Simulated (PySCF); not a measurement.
## A series of derivatives of CO[SiH2]OC

Parent skeleton `[CH3:1][O:2][SiH2:3][O:4][CH3:5]`; one hydrogen on atom 3 is replaced by X. Hydrogens on one atom are averaged.

In vacuum, a single conformation, rapidly exchanging positions averaged, non-relativistic. NMR shieldings at PBE0/pcSseg-1/GIAO; PBE0-D3(BJ)/def2-SVP structure; PySCF 2.14.0 with density-fitted response routines.

Scale: 13C and 29Si and 1H against TMS; H2O for 17O (reference shieldings calculated alike).

Parent (X = H): C1/C5 53.2, O2/O4 35.4, Si3 -22.7, H(C1)/H(C5) 3.66, H(Si3) 4.54 ppm. Effects are Δδ = δ(X) − δ(H), positive for deshielding.

Problem. Order these by the shift of H(Si3), most shielded first.
A. X = COCH3
B. X = N=CH2
C. X = BH2
D. X = CF3

Solution. A (-0.15 ppm), D (+0.04 ppm), B (+0.31 ppm), C (+0.48 ppm).

Problem. Order these by the shift of O2/O4, most shielded first.
A. X = CH=NMe
B. X = BH2
C. X = cPr
D. X = CHO
E. X = N=CH2

Solution. B (-18.3 ppm), C (-13.9 ppm), E (-12.3 ppm), D (-10.1 ppm), A (-6.5 ppm).

Problem. Order these by the shift of Si3, most shielded first.
A. X = BH2
B. X = CH=NMe
C. X = CCl3
D. X = cPr
E. X = CF3
F. X = COCH3

Solution. F (-34.8 ppm), C (-27.3 ppm), B (-19.5 ppm), E (-17.5 ppm), D (+8.5 ppm), A (+14.8 ppm).

Experimental scales use liquid or dissolved standards, which lie at an offset from isolated H2O (liquid H2O: subtract about 36 ppm).

Run times: 10 timed runs behind this (PBE0/pcSseg-1 NMR shielding; inputs of 13 to 20 atoms) took 21 to 91 s of wall time each (median 30 s), on one thread of various Arm Neoverse and Intel Xeon processors. The hosts were shared with other jobs.
